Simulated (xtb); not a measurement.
xtb input (GFN2-xTB):

```bash
xtb mol.xyz --gfn 2 --ohess tight --chrg -1 --uhf 0
```
mol.xyz:
```
10

N     -2.37598200    -0.48639163     0.02523819
C     -0.92838708    -0.27574703    -0.04594540
C     -0.02023919    -1.31817291    -0.44284681
C      1.23029686    -0.85686921    -0.37860743
S      1.34806513     0.84943159     0.13029685
C     -0.37964052     0.93993621     0.31544652
H     -2.46674289    -1.49201434    -0.05514755
H     -2.80998615    -0.17418708     0.86370531
H      2.16623037    -1.32652659    -0.68093894
H     -0.86145882     1.81326582     0.64149359
```

Output:

```
           -------------------------------------------------
          |                Calculation Setup                |
           -------------------------------------------------

           -------------------------------------------------
          |                 G F N 2 - x T B                 |
           -------------------------------------------------

        Reference                      10.1021/acs.jctc.8b01176
      * Hamiltonian:
        H0-scaling (s, p, d)           1.850000    2.230000    2.230000
        zeta-weighting                 0.500000
      * Dispersion:
        s8                             2.700000
        a1                             0.520000
        a2                             5.000000
        s9                             5.000000
      * Repulsion:
        kExp                           1.500000    1.000000
        rExp                           1.000000
      * Coulomb:
        alpha                          2.000000
        third order                    shell-resolved
        anisotropic                    true
        a3                             3.000000
        a5                             4.000000
        cn-shift                       1.200000
        cn-exp                         4.000000
        max-rad                        5.000000

          ...................................................
          :                      SETUP                      :
          :.................................................:
          :  # basis functions                  34          :
          :  # atomic orbitals                  33          :
          :  # shells                           17          :
          :  # electrons                        32          :
          :  max. iterations                   250          :
          :  Hamiltonian                  GFN2-xTB          :
          :  restarted?                      false          :
          :  GBSA solvation                  false          :
          :  PC potential                    false          :
          :  electronic temp.          300.0000000     K    :
          :  accuracy                    1.0000000          :
          :  -> integral cutoff          0.2500000E+02      :
          :  -> integral neglect         0.1000000E-07      :
          :  -> SCF convergence          0.1000000E-05 Eh   :
          :  -> wf. convergence          0.1000000E-03 e    :
          :  Broyden damping             0.4000000          :
          :  net charge                         -1          :
          :  unpaired electrons                  0          :
          ...................................................

 iter      E             dE          RMSdq      gap      omega  full diag
   1    -17.0050842 -0.170051E+02  0.574E+00    3.21       0.0  T
   2    -17.0476733 -0.425892E-01  0.380E+00    1.79       1.0  T
   3    -17.0496640 -0.199068E-02  0.211E+00    2.77       1.0  T
   4    -17.0742080 -0.245439E-01  0.104E+00    2.19       1.0  T
   5    -17.0795357 -0.532778E-02  0.259E-01    2.27       1.0  T
   6    -17.0796844 -0.148703E-03  0.113E-01    2.32       1.0  T
[...]
     1   7 N        2   6 C                                       1.4250945
     3   6 C        4   6 C                                       1.3111043
     2   6 C        6   6 C                                       1.3594381
     5  16 S        6   6 C                                       1.7309127 (max)
     1   7 N        7   1 H                                       1.0138369 (min)
     1   7 N        8   1 H                                       1.0155024
     4   6 C        9   1 H                                       1.0773923
     6   6 C       10   1 H                                       1.0821634

 * 5 distinct bonds (by element types)

   Z      Z             #   av. dist./Å        max./Å        min./Å
   1 H    6 C           2     1.0797779     1.0821634     1.0773923
   6 C    6 C           2     1.3352712     1.3594381     1.3111043
   1 H    7 N           2     1.0146696     1.0155024     1.0138369
   6 C    7 N           1     1.4250945     1.4250945     1.4250945
   6 C   16 S           1     1.7309127     1.7309127     1.7309127

           -------------------------------------------------
          |               Frequency Printout                |
           -------------------------------------------------
 projected vibrational frequencies (cm⁻¹)
eigval :       -0.00    -0.00    -0.00     0.00     0.00     0.00
eigval :      217.69   240.10   340.93   360.61   388.36   531.56
eigval :      568.66   640.05   689.94   729.94   840.56   858.12
eigval :      931.47  1052.43  1094.60  1139.69  1309.62  1499.25
eigval :     1527.42  1542.08  3009.57  3064.39  3347.50  3403.45
 reduced masses (amu)
   1: 14.58   2: 22.56   3: 21.08   4: 17.28   5: 13.93   6: 14.72   7:  2.84   8: 12.45
   9: 12.48  10: 18.88  11: 12.12  12: 17.98  13: 11.31  14: 12.79  15:  2.80  16:  2.88
  17:  9.70  18:  9.88  19:  9.08  20:  3.40  21:  2.67  22:  6.05  23:  9.95  24:  9.95
  25:  4.60  26: 11.16  27:  1.83  28:  1.92  29:  1.52  30:  2.06
 IR intensities (km·mol⁻¹)
   1:  1.65   2:  8.57   3: 13.02   4:  7.38   5:  3.24   6:  2.94   7: 21.17   8:  5.22
   9:  8.46  10:136.44  11:  4.76  12: 10.74  13: 12.96  14: 24.74  15:  1.37  16:  7.50
  17:177.24  18:175.33  19: 44.55  20:  2.13  21: 46.66  22:105.20  23: 58.38  24:  3.49
  25: 33.23  26:253.71  27:157.91  28:166.18  29: 56.86  30: 18.15
 Raman intensities (Ä⁴*amu⁻¹)
   1:  0.00   2:  0.00   3:  0.00   4:  0.00   5:  0.00   6:  0.00   7:  0.00   8:  0.00
   9:  0.00  10:  0.00  11:  0.00  12:  0.00  13:  0.00  14:  0.00  15:  0.00  16:  0.00
  17:  0.00  18:  0.00  19:  0.00  20:  0.00  21:  0.00  22:  0.00  23:  0.00  24:  0.00
  25:  0.00  26:  0.00  27:  0.00  28:  0.00  29:  0.00  30:  0.00
 output can be read by thermo (or use thermo option).
 writing <g98.out> molden fake output.
 recommended (thermochemical) frequency scaling factor: 1.0
           -------------------------------------------------
          |             Thermodynamic Functions             |
           -------------------------------------------------

c1  symmetry found (for desy threshold:  0.10E+00) used in thermo

          ...................................................
          :                      SETUP                      :
          :.................................................:
          :  # frequencies                          24      :
Note: The following floating-point exceptions are signalling: IEEE_UNDERFLOW_FLAG IEEE_DENORMAL
normal termination of xtb
          :  # imaginary freq.                       0      :
          :  linear?                             false      :
          :  only rotor calc.                    false      :
          :  symmetry                               c1      :
          :  rotational number                       1      :
          :  scaling factor                  1.0000000      :
          :  rotor cutoff                   50.0000000 cm⁻¹ :
          :  imag. cutoff                  -20.0000000 cm⁻¹ :
          :.................................................:

    mode    ω/cm⁻¹     T·S(HO)/kcal·mol⁻¹    T·S(FR)/kcal·mol⁻¹   T·S(vib)
   ------------------------------------------------------------------------
       1    217.69    -0.58980 ( 99.72%)    -0.62063 (  0.28%)    -0.58988
       2    240.10    -0.53731 ( 99.81%)    -0.59162 (  0.19%)    -0.53741
   ------------------------------------------------------------------------

   temp. (K)  partition function   enthalpy   heat capacity  entropy
                                   cal/mol     cal/K/mol   cal/K/mol   J/K/mol
 298.15  VIB   5.50                 1940.746     15.892      9.898
         ROT  0.152E+06              888.752      2.981     26.687
         INT  0.834E+06             2829.498     18.873     36.585
         TR   0.941E+27             1481.254      4.968     39.644
         TOT                        4310.7518    23.8410    76.2293   318.9434

       T/K    H(0)-H(T)+PV         H(T)/Eh          T*S/Eh         G(T)/Eh
   ------------------------------------------------------------------------
    298.15    0.686962E-02    0.736837E-01    0.362190E-01    0.374647E-01
   ------------------------------------------------------------------------

         :::::::::::::::::::::::::::::::::::::::::::::::::::::
         ::                  THERMODYNAMIC                  ::
         :::::::::::::::::::::::::::::::::::::::::::::::::::::
         :: total free energy         -16.829744648462 Eh   ::
         ::.................................................::
         :: total energy              -16.867209360098 Eh   ::
         :: zero point energy           0.066814091773 Eh   ::
         :: G(RRHO) w/o ZPVE           -0.029349380137 Eh   ::
         :: G(RRHO) contrib.            0.037464711636 Eh   ::
         :::::::::::::::::::::::::::::::::::::::::::::::::::::

optimized geometry written to: xtbopt.xyz

           -------------------------------------------------
          | TOTAL ENERGY              -16.867209360098 Eh   |
          | TOTAL ENTHALPY            -16.793525648071 Eh   |
          | TOTAL FREE ENERGY         -16.829744648462 Eh   |
          | GRADIENT NORM               0.000158704541 Eh/α |
          | HOMO-LUMO GAP               2.682560615338 eV   |
           -------------------------------------------------

------------------------------------------------------------------------
------------------------------------------------------------------------
 total:
 SCF:
 ANC optimizer:
 analytical hessian:
```
